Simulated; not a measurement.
Start from `F[SiH2]C1[SiH2][SiH2]1` and change one atom or group to get `C1[SiH2][SiH2]1`.

PBE0-D4/def2-TZVP geometries, multiplicity 1. Each molecule was computed in one conformer, which needn't be the lowest. `F[SiH2]C1[SiH2][SiH2]1` holds a close contact that its SMILES doesn't draw: H···Si 1.63 Å.

```csv
property,`F[SiH2]C1[SiH2][SiH2]1`
size of the dipole moment (B3LYP/def2-TZVPP) / D,1.65
HOMO energy (PBE/def2-TZVPP) / eV,-5.67
LUMO energy (PBE0/def2-TZVPP) / eV,-1.37
HOMO energy (PBE0/def2-TZVPP) / eV,-6.62
HOMO–LUMO gap (ωB97M-V/def2-TZVPP) / eV,9.12
HOMO energy (ωB97M-V/def2-TZVPP) / eV,-8.63
```

Task: What does the change do to each property? (Best estimate.)

Result: the program gave:
```
                                        property  `C1[SiH2][SiH2]1`  shift
size of the dipole moment (B3LYP/def2-TZVPP) / D               0.39  -1.26
               HOMO energy (PBE/def2-TZVPP) / eV              -5.73  -0.06
              LUMO energy (PBE0/def2-TZVPP) / eV              -0.15   1.22
              HOMO energy (PBE0/def2-TZVPP) / eV              -6.73  -0.11
         HOMO–LUMO gap (ωB97M-V/def2-TZVPP) / eV              10.24   1.12
           HOMO energy (ωB97M-V/def2-TZVPP) / eV              -8.73  -0.10
```

With PBE0 the HOMO falls by 0.11 eV and the LUMO rises by 1.22 eV, so the gap widens by about 1.33 eV. PBE moves the HOMO by -0.06 eV and ωB97M-V by -0.10 eV. The zero-point energy changes by -30.1 kJ/mol with -9 modes. Dipoles are sizes alone; their direction can turn.

Positive LUMOs are unbound, so they and the gaps depend on the basis.

B3LYP here is the variant with VWN-RPA as its local correlation; programs differ in this.

Wall times of runs on species here (9 to 12 atoms): PBE0-D4/def2-TZVPP single point (2 runs), 3 to 3.7 s each; B97M-V/def2-TZVPP single point (2 runs), 6.5 to 8 s each; wB97M-V/def2-TZVPP single point (2 runs), 9 to 12 s each; PBE0-D4/def2-TZVP relaxation (2 runs), 18 to 33 s each; PBE0-D4/def2-TZVP vibrational analysis (2 runs), 73 s to 2.8 min each. They ran on 2 to 4 threads of AMD EPYC 7B13. The hosts were shared, and the program was a development build.
